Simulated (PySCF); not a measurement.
## C3H10B4: core ionisation energies

Compound: C3H10B4.
Structure used (PBE0-D3(BJ)/def2-SVP), in Å, numbered top down from 1:
```xyz
17
C3H10B4 angstrom
C     -1.033   -0.670    0.234
B     -1.285    0.459    1.227
B      0.744    0.858   -0.574
B     -0.049    1.662    0.799
B      0.406   -0.004    0.941
C      0.019   -0.484   -0.704
H     -1.403   -1.687    0.409
H     -1.935    0.435    2.234
H      1.790    1.177   -1.068
H      0.307    2.633    1.404
H      1.173   -0.546    1.684
C      0.568   -1.633   -1.498
H      0.386   -2.603   -1.011
H      1.646   -1.520   -1.676
H      0.077   -1.655   -2.484
H     -1.391    1.662    0.672
H     -0.050    1.916   -0.529
```

Theory: PySCF 2.14.0, delta-SCF UKS SCAN, pcX-2 on the ionised atom, pcseg-1 elsewhere, spin-free X2C. Each binding energy is the total energy of the core-ionised species, with the hole localised on one atom, minus that of the ground state; both are solved self-consistently, so orbital relaxation is included.

Task: What binding energy does each computed site have?

Result: 
```json
{"atom(s)": "C1", "bonded to": "C, H and 2 B", "level": "C 1s", "binding energy (eV)": "290.61", "above the level's lowest (eV)": "0.00", "count": "1"}
{"atom(s)": "B2", "bonded to": "C, 2 H and 2 B", "level": "B 1s", "binding energy (eV)": "195.10", "above the level's lowest (eV)": "+0.10", "count": "1"}
{"atom(s)": "B3", "bonded to": "C, 2 H and 2 B", "level": "B 1s", "binding energy (eV)": "195.00", "above the level's lowest (eV)": "0.00", "count": "1"}
{"atom(s)": "B4", "bonded to": "3 H and 3 B", "level": "B 1s", "binding energy (eV)": "195.87", "above the level's lowest (eV)": "+0.87", "count": "1"}
{"atom(s)": "B5", "bonded to": "2 C, H and 3 B", "level": "B 1s", "binding energy (eV)": "195.31", "above the level's lowest (eV)": "+0.31", "count": "1"}
{"atom(s)": "C6", "bonded to": "2 C and 2 B", "level": "C 1s", "binding energy (eV)": "290.88", "above the level's lowest (eV)": "+0.27", "count": "1"}
{"atom(s)": "C12", "bonded to": "C and 3 H", "level": "C 1s", "binding energy (eV)": "290.95", "above the level's lowest (eV)": "+0.34", "count": "1"}
```

Lowest listed B 1s: B3, bonded to C, 2 H and 2 B. Highest, 0.87 eV above it: B4, bonded to 3 H and 3 B.

Lowest listed C 1s: C1, bonded to C, H and 2 B. Highest, 0.34 eV above it: C12, bonded to C and 3 H. The widest gap between neighbouring values is 0.27 eV, between 290.61 and 290.88 eV.

Task: Which effective nuclear charge Zeff reproduces each element's mean 1s value in the hydrogen-like formula E = 13.606 eV × Zeff²?

Result: B (Z = 5): mean 195.3 eV, Zeff = 3.79, Z − Zeff = 1.21; C (Z = 6): mean 290.8 eV, Zeff = 4.62, Z − Zeff = 1.38. Means run over the listed sites, weighted by atom count.

Task: Express the binding energy of B 1s of B5 in atomic units and per mole.

Result: 195.31 eV = 7.1775 Eh = 18845 kJ/mol.

Isolated species at its PBE0-D3(BJ)/def2-SVP geometry (one conformer only).

The PySCF run behind this (17 atoms in its input) took 80 s of wall time on one thread of Intel Xeon Platinum 8488C, with a peak memory of 0.71 GiB. The host was shared with other jobs, which can slow a run.
